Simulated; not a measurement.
The structure below was handed to an optimiser as a first guess. [SiH2(Me)2]+ (intended: bonds 6 C–H, 2 C–Si, 2 H–Si), positions of Si1 and C2 exchanged.

```xyz
11

Si     1.4695     0.5942    -0.0335
C      0.0511    -0.5798    -0.4979
C     -1.5135    -0.0947     0.4624
H      0.4259    -1.9603    -0.1616
H     -0.2099    -0.4883    -1.9410
H      1.2274     1.6261    -0.2731
H      2.3789     0.3391    -0.5695
H      1.6926     0.5489     1.0290
H     -2.3425    -0.7514     0.2154
H     -1.8223     0.9217     0.2339
H     -1.3571    -0.1555     1.5360
```
Charge +1, spin multiplicity 2.

Problem. Where does a relaxation with B3LYP (VWN5)/def2-TZVP, unrestricted take it?

Solution. After 12 energy evaluations the energy has fallen by 288.2 kcal/mol and it rearranges. Against the start: Newly counted as bonds: C2–C3 (1.90 → 1.47 Å), C2–H4 (1.47 → 1.09 Å), C2–H5 (1.47 → 1.09 Å). The end point (Cs): minimum.

Final geometry:
```xyz
11

Si     1.5312     0.6502    -0.0092
C     -0.2265    -0.6228    -0.4342
C     -1.3718    -0.1593     0.3584
H      0.2743    -1.5455    -0.1357
H     -0.2150    -0.4126    -1.5053
H      1.0091     1.9585    -0.4281
H      2.5022    -0.0040    -0.8974
H      1.6747     0.4175     1.4348
H     -2.2062    -0.8472     0.0874
H     -1.7258     0.8378     0.0935
H     -1.2462    -0.2726     1.4359
```

Another start of this set ends 5.96 kcal/mol lower at this level (CH5Si + CH3, closest contact Si···C 2.27 Å; Cs). At the end point <S²> = 0.75. Bonds are judged by distance (1.2 times the sum of covalent radii, 1.32 for bridging hydrogen, 1.5 where pieces are held stiffly; atoms across a flat four-ring of two O, N, S or halogen bridges, and doubly bridged s-block atoms, are not joined).

The first relaxation and Hessian took about 8 core-minutes (a rough figure).
